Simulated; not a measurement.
Results of a calculation; reference values are marked as such.
The nobelium ion No2+ inside a hard spherical wall (all orbitals vanish at R), configuration held at [Rn] 5f14 and not refilled when levels cross. Level of theory: scalar-relativistic Kohn-Sham, PBEsol, spin-unpolarised, spherical densities, point nucleus (a radial shooting solver on a logarithmic mesh with Libxc functionals). Eigenvalues in eV, with the zero of energy where the potential of the charges vanishes at infinity; a dash marks a level that is unbound or too diffuse for the functional's potential to be trusted. A positive occupied level is held by the wall or, in an anion where self-interaction has pushed it up, behind a barrier. The pressure on the wall is -dE/dV.

\begin{tabular}{lrrrrrrrrr}
R (bohr) & E (hartree) & kinetic (hartree) & e(5d) & e(6s) & e(6p) & e(5f) & e(7s, empty) & e(6d, empty) & pressure (GPa) \\ \hline
free & -36583.3422 & 45528.700 & -161.56 & -79.362 & -40.837 & -20.950 & -15.999 & -12.837 & 0 \\
20 & -36583.3422 & 45528.700 & -161.56 & -79.362 & -40.837 & -20.950 & -15.999 & -12.837 & < 0.0001 \\
15 & -36583.3422 & 45528.700 & -161.56 & -79.362 & -40.837 & -20.950 & -15.999 & -12.837 & < 0.0001 \\
12 & -36583.3422 & 45528.700 & -161.56 & -79.362 & -40.837 & -20.950 & -15.999 & -12.837 & < 0.0001 \\
8 & -36583.3421 & 45528.700 & -161.56 & -79.362 & -40.837 & -20.950 & -15.983 & -12.825 & 0.000319 \\
7 & -36583.3421 & 45528.700 & -161.56 & -79.360 & -40.835 & -20.947 & -15.919 & -12.786 & 0.00396 \\
6 & -36583.3418 & 45528.703 & -161.54 & -79.343 & -40.821 & -20.929 & -15.638 & -12.634 & 0.0540 \\
4 & -36583.2972 & 45529.093 & -160.51 & -78.492 & -40.033 & -19.973 & -9.841 & -9.802 & 16.6 \\
3.5 & -36583.1809 & 45529.972 & -158.86 & -77.159 & -38.682 & -18.443 & -3.257 & -6.614 & 79.3 \\
2 & -36573.6903 & 45577.964 & -118.65 & -41.163 & 7.908 & 20.674 & 142.43 & 66.568 & 16900 \\
\end{tabular}

Timing: 10 timed runs behind this needed 0.2 to 0.25 s of wall time each (median 0.21 s), on one thread (processor not recorded).
